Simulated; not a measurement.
`C[O][GaH]` radical. Total charge 0; spin multiplicity 2.

Cartesian coordinates in Å:
```
C 0.0558 -0.6117 -0.8218
O -0.1063 -0.1763 0.4996
Ga 0.0036 1.4870 1.1540
H 0.2770 0.2041 -1.5216
H -0.8572 -1.1106 -1.1652
H 0.8769 -1.3350 -0.8787
H -0.2498 1.5425 2.7337
```

Q: List the harmonic frequencies (cm⁻¹, unscaled) at PBE0-D4/def2-TZVP. (Estimate.)

A: The calculation gave: 71, 194, 230, 537, 585, 1140, 1178, 1198, 1475, 1488, 1498, 1772, 2998, 3061, 3073.

Q: Is this a minimum?

A: Yes, all 15 modes are real.

Q: Give the ideal-gas thermochemistry at 298.15 K and 1 bar (rigid rotor, harmonic oscillator; point group Cs, symmetry number 1).

A: Zero-point energy 122.6 kJ/mol; H(298) − E = 138.6 kJ/mol; entropy 310.5 J/(mol·K), of which translation 166.5, rotation 98.8, vibration 39.4, electronic 5.8; G(298) − E = 46.0 kJ/mol. Modes under 100 cm⁻¹ are hindered rotations or soft bends, so the harmonic entropy is rough.

Q: Rotational constants (cm⁻¹)?

A: 1.717, 0.1285, 0.1223.

Wall times of runs on this molecule (7 atoms): PBE0-D4/def2-TZVP vibrational analysis, 60 s; PBE0-D4/def2-TZVP relaxation, 71 s. They ran on 4 threads (processor not recorded). The program was a development build.
